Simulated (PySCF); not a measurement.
Cl2GeH4OSi. Atoms are numbered in the order given.

```xyz
9

Si     1.0375     0.1627    -0.7622
Cl     0.8869     2.1123    -0.0885
Cl     2.2125    -0.8685     0.5850
O     -0.4464    -0.5036    -0.8496
Ge    -1.8372    -0.5565     0.2943
H      1.6848     0.1461    -2.0861
H     -2.7682     0.5982    -0.0854
H     -2.4835    -1.9227     0.0628
H     -1.2868    -0.4072     1.7177
```
Charge 0, spin multiplicity 1.

Coordinates come from a r2SCAN-D4/def2-SVP optimisation. The structure was generated by enumeration, and PubChem lists no compound with its InChIKey, so it may never have been made. One conformer was computed; it need not be the lowest.

Level of theory: ωB97X/def2-TZVP (PySCF).

ESP charges are fitted to the potential on shells at 1.4 to 2.0 van der Waals radii. Atomic charges (e):

```tsv
atom	Mulliken	IAO	meta-Löwdin	ESP fit
Si1	0.59	…	1.07	0.09
Cl2	-0.22	-0.33	-0.31	-0.09
Cl3	-0.22	-0.33	-0.30	-0.08
O4	-0.47	…	-0.82	-0.23
Ge5	0.27	…	0.66	0.31
H6	-0.01	-0.14	-0.10	0.07
H7	0.02	-0.10	-0.07	-0.02
H8	0.02	-0.09	-0.06	-0.02
H9	0.03	-0.10	-0.07	-0.02
```

Complete the blanks. (The exact figures need the calculation; the answer reports its results.)


- Si1, IAO: 1.19
- O4, IAO: -0.87
- Ge5, IAO: 0.77
